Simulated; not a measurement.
Cu(IH)Ph (C9H9CuN2). Total charge 0; triplet. Geometry PBE-D4/def2-SVP, that of the neutral singlet; atoms count from 1.

```csv
atom,x (Å),y (Å),z (Å)
Cu1,0.350,-0.076,-0.258
C2,1.869,-0.364,-1.364
N3,2.619,-1.498,-1.519
C4,3.663,-1.341,-2.417
C5,3.583,-0.045,-2.861
N6,2.495,0.512,-2.208
H7,2.407,-2.357,-1.011
H8,4.367,-2.140,-2.666
H9,4.203,0.506,-3.574
H10,2.169,1.471,-2.324
C11,-1.174,0.220,0.854
C12,-1.058,0.732,2.173
C13,-2.174,0.956,2.998
C14,-3.466,0.671,2.526
C15,-3.622,0.163,1.227
C16,-2.496,-0.055,0.415
H17,-0.060,0.969,2.582
H18,-2.037,1.355,4.016
H19,-4.345,0.844,3.168
H20,-4.631,-0.065,0.844
H21,-2.662,-0.456,-0.600
```

At PBE0-D4/def2-TZVP a singlet of charge 0 lies 3.65 eV below the triplet at the same geometry.

Problem. Estimate the Mulliken populations from the PBE0/def2-TZVP orbitals of the program.

Solution. 
```
atom  charge (e)  spin (α − β)  d electrons
 Cu1       -0.28          1.27         9.49
  C2        0.15          0.38            –
  N3       -0.24          0.12            –
  C4       -0.11          0.02            –
  C5       -0.11          0.01            –
  N6       -0.24          0.12            –
  H7        0.23         -0.01            –
  H8        0.15          0.00            –
  H9        0.15          0.00            –
 H10        0.23         -0.01            –
 C11        0.31          0.03            –
 C12       -0.21         -0.01            –
 C13       -0.14          0.02            –
 C14       -0.11         -0.01            –
 C15       -0.14          0.02            –
 C16       -0.21         -0.01            –
 H17        0.10          0.03            –
 H18        0.11          0.00            –
 H19        0.12          0.00            –
 H20        0.11          0.00            –
 H21        0.10          0.03            –
```
Mulliken values depend strongly on the basis.

Problem. Where does the spin sit?

Solution. Summed by element: Cu 1.27, C 0.46, N 0.23, H 0.03, of 2 unpaired in all. Largest on single atoms: Cu1 1.27, C2 0.38, N3 0.12.

Problem. And the Mayer bond orders between heavy atoms (over 0.3)?

Solution. Cu1–C2 1.01 (1.90 Å); Cu1–C11 0.75 (1.91 Å); C2–N3 1.10 (1.37 Å); C2–N6 1.10 (1.37 Å); N3–C4 1.11 (1.39 Å); C4–C5 1.75 (1.37 Å); C5–N6 1.11 (1.39 Å); C11–C12 1.31 (1.42 Å); C11–C16 1.31 (1.42 Å); C12–C13 1.37 (1.41 Å); C13–C14 1.42 (1.40 Å); C14–C15 1.42 (1.40 Å); C15–C16 1.37 (1.41 Å).
